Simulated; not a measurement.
A set of 12 reactions (redistribution), with CCSD(T)/CBS values in kJ/mol:

| reaction | ΔE |
| --- | --- |
| `[CH3][Zn][CH2]Cl` + `[NH2][Sn][F]` → `[F][Zn][CH2]Cl` + `[CH3][Sn][NH2]` | 40.7 |
| `[SiH3][O][Al]([Cl])[Cl]` + `CO[Si](C)(N)F` → `[CH3][Al]([Cl])[O][SiH3]` + `CO[Si](N)(F)Cl` | 50.0 |
| `CS[Si]O[SiH3]` + `S[SiH2]S` → `[SiH3]O[Si]S` + `CS[SiH2]S` | -4.0 |
| `[SiH3][O][Al]([Cl])[Cl]` + `CC[O][In]([F])[F]` → `CC[O][Al]([Cl])[Cl]` + `[F][In]([F])[O][SiH3]` | 13.2 |
| `O[BH][SnH2][F]` + `CCS[SiH3]` → `OBCS[SiH3]` + `[CH3][SnH2][F]` | -32.1 |
| `NB(F)Cl` + `CO[SiH](O)F` → `COB(F)Cl` + `N[SiH](O)F` | 28.1 |
| `C[N](C)[Mg][F]` + `C[N]=[Mo](=[O])([OH])[N](C)C` → `C[N](C)[Mg][N](C)C` + `C[N]=[Mo](=[O])([OH])[F]` | 92.5 |
| `COB(S)Cl` + `[F][Ge]([SH])([Cl])[Cl]` → `SB(Cl)Cl` + `C[O][Ge]([F])([SH])[Cl]` | 74.6 |
| `CC[Se][SiH2]C` + `N[PH][AlH2]` → `CC[SeH]` + `C[SiH2]N[PH][AlH2]` | 7.1 |
| `[F][AlH][CH2][SiH2]S` + `OBCl` → `O[BH][AlH][F]` + `S[SiH2]CCl` | 261.7 |
| `B[CH](Cl)[GaH][OH]` + `CBNC` → `B[CH](Cl)[GaH2]` + `CBNCO` | 93.3 |
| `[Cl][SnH]([Cl])[Cl]` + `[F][InH][I]` → `[Cl][Sn]([Cl])([Cl])[I]` + `[F][InH2]` | 40.1 |

Computed with an electronic-structure code on PBE0-D4/def2-TZVP structures; ΔE is electronic, products minus reactants. CCSD(T)/CBS adds triple-zeta CCSD(T) − MP2 to the extrapolated MP2 energy (def2 sets, frozen cores). This one scheme is used for every species. DFT in def2-TZVPP. B3LYP here is the variant with VWN-RPA as its local correlation; programs differ in this. def2 core potentials past Kr. For Ga, Ge, I, In, Mg, Mo, Se, Sn outer-core shells are correlated without core-valence functions, which leaves a few kJ/mol of doubt a bond. Scalar relativity is left out up to krypton. One conformer a species, not always the lowest. Close contacts that the SMILES don't draw, and that count in the energies: S···Al 2.56 Å in `[F][AlH][CH2][SiH2]S`; Cl···B 2.10 Å in `B[CH](Cl)[GaH][OH]`; Ga···Cl 2.52 Å in `B[CH](Cl)[GaH2]`.

Task: Give the mean, mean absolute and largest difference (level minus CCSD(T)/CBS, kJ/mol) for: PBE-D4, B3LYP-D4, ωB97M-V, B2PLYP, PBE0, B3LYP, HF/def2-TZVPP, SCS-MP2/def2-TZVPP, CCSD(T)/def2-TZVPP, HF/def2-QZVPP, MP2/def2-QZVPP, HF/CBS(def2), MP2/CBS(def2), CCSD/CBS(def2). (Estimate.)

Result: the program gave:
```tsv
level	mean	mean absolute	largest
PBE-D4	-0.6	5.7	11.6
B3LYP-D4	-0.7	4.3	-7.4
ωB97M-V	-0.7	4.5	-11.9
B2PLYP	-0.3	2.8	-7.4
PBE0	-0.4	4.7	-15.4
B3LYP	-1.5	5.9	-16.9
HF/def2-TZVPP	-3.4	10.7	-20.5
SCS-MP2/def2-TZVPP	-0.2	2.4	-5.7
CCSD(T)/def2-TZVPP	-0.5	1.5	-4.6
HF/def2-QZVPP	-3.6	10.7	-19.2
MP2/def2-QZVPP	2.2	4.0	13.9
HF/CBS(def2)	-3.6	10.7	-19.3
MP2/CBS(def2)	2.5	4.3	13.9
CCSD/CBS(def2)	-0.7	1.9	-4.3
```

The largest T1 diagnostic in the set is 0.022, for `C[N]=[Mo](=[O])([OH])[F]` (customary mark 0.02).

CCSD(T)/CBS is a level of theory with its own doubt, and the functionals carry their triple-zeta basis error, so these figures describe this set and don't rank the functionals.

Wall times of runs on species here (4 to 19 atoms): PBE-D4/def2-TZVPP single point (47 runs), 0.9 to 12 s each on 2 to 8 threads, plus one NVIDIA H100 GPU for 5 of the runs; B3LYP-D4/def2-TZVPP single point (47 runs), 1 to 12 s each on 2 to 8 threads, plus one NVIDIA H100 GPU for 5 of the runs; wB97M-V/def2-TZVPP single point (47 runs), 2.8 to 26 s each on 2 to 8 threads, plus one NVIDIA H100 GPU for 5 of the runs; MP2/def2-QZVPP single point (39 runs), 3.8 to 60 s each on 2 to 8 threads, plus one NVIDIA H100 GPU for 5 of the runs; PBE0-D4/def2-TZVP relaxation (47 runs), 6 s to 2.9 min each on 2 to 8 threads, plus one NVIDIA H100 GPU for 7 of the runs; PBE0-D4/def2-TZVP vibrational analysis (38 runs), 18 s to 6.6 min each on 2 to 8 threads, plus one NVIDIA H100 GPU for one of the runs. They ran on various AMD EPYC, Arm Neoverse and Intel Xeon processors (where recorded). Some hosts and some GPUs were shared, and the program was a development build.
